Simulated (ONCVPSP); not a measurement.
# Cm (Z = 96): ONCV pseudisation with PBE, scalar-relativistic reference atom.

ONCVPSP 4.0.1 was run on this input:

```
# ATOM AND REFERENCE CONFIGURATION
# atsym  z   nc   nv     iexc    psfile
  Cm 96.00   13    5        4      upf
#
#   n    l    f
    1    0    2.00
    2    0    2.00
    2    1    6.00
    3    0    2.00
    3    1    6.00
    3    2   10.00
    4    0    2.00
    4    1    6.00
    4    2   10.00
    4    3   14.00
    5    0    2.00
    5    1    6.00
    5    2   10.00
    5    3    7.00
    6    0    2.00
    6    1    6.00
    6    2    1.00
    7    0    1.50
#
# PSEUDOPOTENTIAL AND OPTIMIZATION
# lmax
    3
#
#   l,   rc,      ep,       ncon, nbas, qcut
    0    2.60    0.00    3    7    3.60
    1    2.45    0.00    3    7    5.80
    2    4.00    0.00    5   10    3.70
    3    1.15    0.00    5   10    8.40
#
# LOCAL POTENTIAL
# lloc, lpopt,  rc(5),   dvloc0
    4    5    0.95    1.00
#
# VANDERBILT-KLEINMAN-BYLANDER PROJECTORs
# l, nproj, debl
    0    2    0.50
    1    2    1.10
    2    2    2.00
    3    2    2.30
#
# MODEL CORE CHARGE
# icmod, fcfact, rcfact
    3    1.75    1.30
#
# LOG DERIVATIVE ANALYSIS
# epsh1, epsh2, depsh
   -4.00    5.00    0.02
#
# OUTPUT GRID
# rlmax, drl
    6.00    0.01
#
# TEST CONFIGURATIONS
# ncnf
    4
# nvcnf
#   n    l    f
    5
    5    3    7.00
    6    0    2.00
    6    1    6.00
    6    2    1.00
    7    0    2.00
#
    5
    5    3    7.00
    6    0    2.00
    6    1    6.00
    6    2    1.00
    7    0    1.00
#
    5
    5    3    7.00
    6    0    2.00
    6    1    6.00
    6    2    1.00
    7    0    0.00
#
    6
    5    3    7.00
    6    0    2.00
    6    1    6.00
    6    2    0.00
    7    0    2.00
    7    1    1.00
#
```

Command:

```bash
oncvpsp.x < Cm.dat > Cm.out
```

Resulting log (shortened: citation, most of the input echo, consistency checks and plot data are left out):

```
ONCVPSP  (Optimized Norm-Conservinng Vanderbilt PSeudopotential)
scalar-relativistic version 4.0.1

#   n    l    f        energy (Ha)
    1    0    2.00    -4.7402575E+03
    2    0    2.00    -9.0120863E+02
    2    1    6.00    -7.3599912E+02
    3    0    2.00    -2.3083149E+02
    3    1    6.00    -1.8547977E+02
    3    2   10.00    -1.4894502E+02
    4    0    2.00    -6.0467480E+01
    4    1    6.00    -4.5694172E+01
    4    2   10.00    -3.1798803E+01
    4    3   14.00    -1.7396028E+01
    5    0    2.00    -1.3868509E+01
    5    1    6.00    -9.2075512E+00
    5    2   10.00    -4.5606285E+00
    5    3    7.00    -3.6222403E-01
    6    0    2.00    -2.1725188E+00
    6    1    6.00    -1.0663250E+00
    6    2    1.00    -1.7609751E-01
    7    0    1.50    -2.6151552E-01

Reference configufation results
  iterations    28
  all-electron total energy (Ha)   -3.12255495D+04

Begin loop to  construct optimized pseudo wave functions
and semi-local pseudopoentials for all angular momenta

Calculating optimized projector #   1

 for l=   0

    Fraction of norm inside rc  0.991044
    Optimizing pswf for qcut=   3.59 a_B^-1,  ecut=   6.46 Ha
    Residual kinetic energy error=  3.06D-06 Ha

    Energy error per electron        Cutoff
         Ha          eV             Ha
         0.01000     0.27211        3.13
         0.00100     0.02721        4.14
         0.00010     0.00272        5.00
         0.00001     0.00027        5.81

Calculating optimized projector #   2

 for l=   0

    Fraction of norm inside rc  0.179148
    Optimizing pswf for qcut=   3.59 a_B^-1,  ecut=   6.46 Ha
    Residual kinetic energy error=  1.07D-04 Ha

    Energy error per electron        Cutoff
         Ha          eV             Ha
         0.01000     0.27211        2.46
         0.00100     0.02721        3.58
         0.00010     0.00272        6.83
         0.00001     0.00027       27.06

   Wellstate for l =  1  n =  7
     eigenvalue =   0.0337
     asymptotic potential =   0.5337
     half-point radius =  5.0216

Calculating optimized projector #   1

 for l=   1

    Fraction of norm inside rc  0.906035
    Optimizing pswf for qcut=   5.79 a_B^-1,  ecut=  16.78 Ha
    Residual kinetic energy error=  2.62D-07 Ha

    Energy error per electron        Cutoff
         Ha          eV             Ha
         0.01000     0.27211        4.21
         0.00100     0.02721        8.53
         0.00010     0.00272       11.85
         0.00001     0.00027       13.85

Calculating optimized projector #   2

 for l=   1

    Fraction of norm inside rc  0.099933
    Optimizing pswf for qcut=   5.79 a_B^-1,  ecut=  16.78 Ha
    Residual kinetic energy error=  2.96D-07 Ha

    Energy error per electron        Cutoff
         Ha          eV             Ha
         0.01000     0.27211        3.75
         0.00100     0.02721        7.86
         0.00010     0.00272       11.83
         0.00001     0.00027       14.06

   Wellstate for l =  2  n = 10
     eigenvalue =   1.8239
     asymptotic potential =   2.3239
     half-point radius =  7.5209

Calculating optimized projector #   1

 for l=   2

    Fraction of norm inside rc  0.814881
    Optimizing pswf for qcut=   3.70 a_B^-1,  ecut=   6.86 Ha
    Residual kinetic energy error=  3.09D-06 Ha

    Energy error per electron        Cutoff
         Ha          eV             Ha
         0.01000     0.27211        3.56
         0.00100     0.02721        4.76
         0.00010     0.00272        5.64
         0.00001     0.00027        6.82

Calculating optimized projector #   2

 for l=   2

    Fraction of norm inside rc  0.179740
    Optimizing pswf for qcut=   3.70 a_B^-1,  ecut=   6.86 Ha
    Residual kinetic energy error=  2.07D-04 Ha

    Energy error per electron        Cutoff
         Ha          eV             Ha
         0.01000     0.27211        4.87
         0.00100     0.02721        6.22
         0.00010     0.00272        7.98
         0.00001     0.00027       26.08

   Wellstate for l =  3  n =  7
     eigenvalue =   1.9378
     asymptotic potential =   2.4378
     half-point radius =  3.8378

Calculating optimized projector #   1

 for l=   3

    Fraction of norm inside rc  0.529559
    Optimizing pswf for qcut=   8.41 a_B^-1,  ecut=  35.39 Ha
    Residual kinetic energy error=  1.27D-01 Ha

    Energy error per electron        Cutoff
         Ha          eV             Ha
         0.01000     0.27211      177.73
         0.00100     0.02721      304.39
         0.00010     0.00272      334.96
         0.00001     0.00027      394.47

Calculating optimized projector #   2

 for l=   3

    Fraction of norm inside rc  0.055188
    Optimizing pswf for qcut=   8.41 a_B^-1,  ecut=  35.39 Ha
    Residual kinetic energy error=  3.35D-02 Ha

    Energy error per electron        Cutoff
         Ha          eV             Ha
         0.01000     0.27211       42.21
         0.00100     0.02721      111.91
         0.00010     0.00272      362.84
         0.00001     0.00027      404.12

Construct Vanderbilt / Kleinmman-Bylander projectors

B matrix Hermiticity error, ll=   0
   1   2    2.2317E-04

  Orthonormal projector coefficients  1.9787E+01  1.4390E+00

B matrix Hermiticity error, ll=   1
   1   2    1.1193E-04

  Orthonormal projector coefficients  1.2797E+01  7.4174E-01

B matrix Hermiticity error, ll=   2
   1   2   -7.6141E-05

  Orthonormal projector coefficients  4.3298E+00 -2.2857E+00

B matrix Hermiticity error, ll=   3
   1   2   -4.1046E-04

  Orthonormal projector coefficients -1.8016E+02 -5.9982E+01

Model core correction analysis
  based on d2Exc/dn_idn_j

d2excae - all-electron derivatives

   -1.576220D-02   -1.538415D-02   -1.149148D-02   -4.294616D-03
   -2.199922D-03
   -1.538398D-02   -2.235339D-02   -1.768033D-02   -4.861845D-03
   -1.522969D-03
   -1.149129D-02   -1.768027D-02   -1.990823D-02   -1.004351D-02
   -3.650444D-03
   -4.294409D-03   -4.861666D-03   -1.004324D-02   -1.818095D-02
   -1.888087D-02
   -2.199427D-03   -1.522605D-03   -3.649079D-03   -1.887889D-02
   -2.681559D-02

d2excps - pseudofunction derivatives with no core correction

   -2.948296D-02   -2.554238D-02   -1.656217D-02   -4.722276D-03
   -2.886780D-03
   -2.554079D-02   -3.492622D-02   -1.745753D-02   -4.498954D-03
   -3.228067D-03
   -1.656218D-02   -1.745759D-02   -2.030807D-02   -1.012831D-02
   -3.728643D-03
   -4.722053D-03   -4.498754D-03   -1.012798D-02   -1.886289D-02
   -1.915897D-02
   -2.886325D-03   -3.227946D-03   -3.727264D-03   -1.915705D-02
   -2.699837D-02

rms 2nd derivative error    4.949501E-03

rmatch, rhocmatch    1.0514    9.9173

Teter function model core charge with specified parameters

d2excps - pseudofunction derivatives with core correction

   -2.458738D-02   -2.204633D-02   -1.515629D-02   -4.635100D-03
   -2.614790D-03
   -2.204641D-02   -2.346971D-02   -1.599052D-02   -4.429587D-03
   -1.944948D-03
   -1.515616D-02   -1.599037D-02   -1.971638D-02   -1.010172D-02
   -3.620820D-03
   -4.634868D-03   -4.429378D-03   -1.010139D-02   -1.886957D-02
   -1.915467D-02
   -2.614310D-03   -1.944606D-03   -3.619444D-03   -1.915275D-02
   -2.684556D-02

rms 2nd derivative error    2.845715E-03

Pseudoatom total energy  -97.324887

Diagnostic tests using Vanderbilt-Kleinman-Bylander pseudopotentials
  1 or more projectors used as specified by nproj input data

   l    rcore       rmatch      e in        delta e   norm test  slope test

   0   2.6101681   2.6894184  -2.1725188   0.0000040   1.0002106   1.0001950
   0   2.6101681   2.6894184  -0.2615155   0.0000145   1.0000629   0.9998461

   1   2.4586045   2.5332530  -1.0663250   0.0000016   1.0001180   1.0001218
   1   2.4586045   2.5332530   0.0336750   0.0000126   1.0001979   1.0001979

   2   4.0153470   4.1372616  -0.1760975  -0.0000002   1.0000201   1.0000223
   2   4.0153470   4.1372616   1.8239025   0.0000100   1.0000292   1.0000292

   3   1.1501252   1.1850455  -0.3622240   0.0000463   1.0002561   1.0001723
   3   1.1501252   1.1850455   1.9377760  -0.0000256   1.0005279   1.0005279

 Testing for bound ghosts
   n   l    E NL Schr. Eq   E Basis Diag.   E Cutoff

       0                      -11.346376     28.21  WARNING - GHOST(-)
   1   0       -2.172515       -2.172425     28.21
   2   0       -0.261501       -0.257041     28.21

       1                       -6.094382     37.06  WARNING - GHOST(-)
   2   1       -1.066323       -1.066312     37.06

       2                       -5.184679     34.41  WARNING - GHOST(-)
   3   2       -0.176098       -0.176064     34.41

       3                      -80.795298    461.28  WARNING - GHOST(-)
   4   3       -0.362178       -0.350370    461.28

 Testing for highly-localized positive-energy ghosts
       l    <radius>/rc     E Basis Diag.   E Cutoff

       3        0.999696       64.992558    461.28  WARNING - GHOST(+)

       3        0.757624      130.221932    461.28  WARNING - GHOST(+)

       3        0.611064      201.898176    461.28  WARNING - GHOST(+)

Test configuration 0

   n   l     f        eae           eps        diff
   1   0  2.0000-4740.25746108
   2   0  2.0000 -901.20862555
   2   1  6.0000 -735.99911591
   3   0  2.0000 -230.83149306
   3   1  6.0000 -185.47977138
   3   2 10.0000 -148.94501760
   4   0  2.0000  -60.46748003
   4   1  6.0000  -45.69417151
   4   2 10.0000  -31.79880264
   4   3 14.0000  -17.39602813
   5   0  2.0000  -13.86850856
   5   1  6.0000   -9.20755120
   5   2 10.0000   -4.56062849
   5   3  7.0000   -0.36222403   -0.36217774    4.63D-05
   6   0  2.0000   -2.17251879   -2.17251482    3.97D-06
   6   1  6.0000   -1.06632496   -1.06632335    1.61D-06
   6   2  1.0000   -0.17609751   -0.17609767   -1.63D-07
   7   0  1.5000   -0.26151552   -0.26150105    1.45D-05

    Total energies and differences
      AE_ref= -3.12255495D+04  AE_tst= -3.12255495D+04  dif=  0.00D+00
      PS_ref= -9.73248869D+01  PS_tst= -9.73248869D+01  dif=  1.14D-13
      PSP excitation error= -1.14D-13

Test configuration 1

   n   l     f        eae           eps        diff
   1   0  2.0000-4740.14456048
   2   0  2.0000 -901.09617575
   2   1  6.0000 -735.88666350
   3   0  2.0000 -230.71916130
   3   1  6.0000 -185.36743884
   3   2 10.0000 -148.83270103
   4   0  2.0000  -60.35510509
   4   1  6.0000  -45.58179679
   4   2 10.0000  -31.68643659
   4   3 14.0000  -17.28367390
   5   0  2.0000  -13.75614870
   5   1  6.0000   -9.09517914
   5   2 10.0000   -4.44826456
   5   3  7.0000   -0.24988151   -0.24934038    5.41D-04
   6   0  2.0000   -2.05989006   -2.05927412    6.16D-04
   6   1  6.0000   -0.95364642   -0.95363996    6.46D-06
   6   2  1.0000   -0.07374954   -0.07382050   -7.10D-05
   7   0  2.0000   -0.16635620   -0.16630164    5.46D-05

    Total energies and differences
      AE_ref= -3.12255495D+04  AE_tst= -3.12256561D+04  dif= -1.07D-01
      PS_ref= -9.73248869D+01  PS_tst= -9.74315207D+01  dif= -1.07D-01
      PSP excitation error=  4.72D-05

Test configuration 2

   n   l     f        eae           eps        diff
   1   0  2.0000-4740.38169311
   2   0  2.0000 -901.33230017
   2   1  6.0000 -736.12279464
   3   0  2.0000 -230.95495246
   3   1  6.0000 -185.60323064
   3   2 10.0000 -149.06846491
   4   0  2.0000  -60.59098764
   4   1  6.0000  -45.81767896
   4   2 10.0000  -31.92229946
   4   3 14.0000  -17.51950372
   5   0  2.0000  -13.99198447
   5   1  6.0000   -9.33104959
   5   2 10.0000   -4.68413929
   5   3  7.0000   -0.48560175   -0.48615715   -5.55D-04
   6   0  2.0000   -2.29636862   -2.29706814   -7.00D-04
   6   1  6.0000   -1.18986085   -1.18986963   -8.78D-06
   6   2  1.0000   -0.28776700   -0.28764903    1.18D-04
   7   0  1.0000   -0.36333840   -0.36341491   -7.65D-05

    Total energies and differences
      AE_ref= -3.12255495D+04  AE_tst= -3.12253936D+04  dif=  1.56D-01
      PS_ref= -9.73248869D+01  PS_tst= -9.71689092D+01  dif=  1.56D-01
      PSP excitation error= -1.03D-04

Test configuration 3

   n   l     f        eae           eps        diff
   1   0  2.0000-4740.65808961
   2   0  2.0000 -901.60723908
   2   1  6.0000 -736.39774501
   3   0  2.0000 -231.22917734
   3   1  6.0000 -185.87745222
   3   2 10.0000 -149.34267322
   4   0  2.0000  -60.86531688
   4   1  6.0000  -46.09200579
   4   2 10.0000  -32.19659781
   4   3 14.0000  -17.79373307
   5   0  2.0000  -14.26617465
   5   1  6.0000   -9.60530148
   5   2 10.0000   -4.95844782
   5   3  7.0000   -0.75912381   -0.76138942   -2.27D-03
   6   0  2.0000   -2.57127841   -2.57390831   -2.63D-03
   6   1  6.0000   -1.46269050   -1.46283925   -1.49D-04
   6   2  1.0000   -0.53375787   -0.53320844    5.49D-04

    Total energies and differences
      AE_ref= -3.12255495D+04  AE_tst= -3.12249220D+04  dif=  6.27D-01
      PS_ref= -9.73248869D+01  PS_tst= -9.66968185D+01  dif=  6.28D-01
      PSP excitation error= -6.30D-04

Test configuration 4

   n   l     f        eae           eps        diff
   1   0  2.0000-4740.23977651
   2   0  2.0000 -901.19275256
   2   1  6.0000 -735.98323989
   3   0  2.0000 -230.81471995
   3   1  6.0000 -185.46297833
   3   2 10.0000 -148.92844046
   4   0  2.0000  -60.45066065
   4   1  6.0000  -45.67738833
   4   2 10.0000  -31.78207121
   4   3 14.0000  -17.37919082
   5   0  2.0000  -13.85196056
   5   1  6.0000   -9.19128901
   5   2 10.0000   -4.54519861
   5   3  7.0000   -0.34667072   -0.34326760    3.40D-03
   6   0  2.0000   -2.15944197   -2.15420395    5.24D-03
   6   1  6.0000   -1.04846594   -1.04732102    1.14D-03
   7   0  2.0000   -0.21607624   -0.21572589    3.50D-04
   7   1  1.0000   -0.07151503   -0.07159306   -7.80D-05

    Total energies and differences
      AE_ref= -3.12255495D+04  AE_tst= -3.12256064D+04  dif= -5.70D-02
      PS_ref= -9.73248869D+01  PS_tst= -9.73820791D+01  dif= -5.72D-02
      PSP excitation error=  2.18D-04
```

Note: ghosts flagged at negative energy: s at -308.8 eV, p at -165.8 eV, d at -141.1 eV, f at -2198.6 eV; GHOST(+) flags only above 600 eV. A true bound ghost makes a file unfit for plane-wave use.

The run took about 8 s on one core of a shared server CPU.
